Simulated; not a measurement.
Bonds to the group Y in drum (HSn)5(YSn)O6(HCO2)6. Isolated molecules, 0 K electronic values unless said otherwise. Each species was relaxed from one start; no search for lower structures was made at this level. In the def2 sets, heavy atoms carry core potentials. Strings in code marks are SMILES.

These are PBE-D3(BJ)/def2-SVP run with values and carry that method's errors. All candidates: neutral, multiplicity 1.

HOMO–LUMO gap: 3.83 eV
HOMO: -6.34 eV
LUMO: -2.51 eV

Q: Identify which member has these values.
A. drum (HSn)5(benzylSn)O6(HCO2)6
B. drum (HSn)5(isopropylSn)O6(HCO2)6
C. drum (HSn)5(n-butylSn)O6(HCO2)6
D. drum (HSn)5(allylSn)O6(HCO2)6

A: B, drum (HSn)5(isopropylSn)O6(HCO2)6. The others give drum (HSn)5(benzylSn)O6(HCO2)6: 3.11 eV, -5.68 eV, -2.57 eV; drum (HSn)5(n-butylSn)O6(HCO2)6: 4.00 eV, -6.50 eV, -2.50 eV; drum (HSn)5(allylSn)O6(HCO2)6: 3.46 eV, -6.01 eV, -2.54 eV
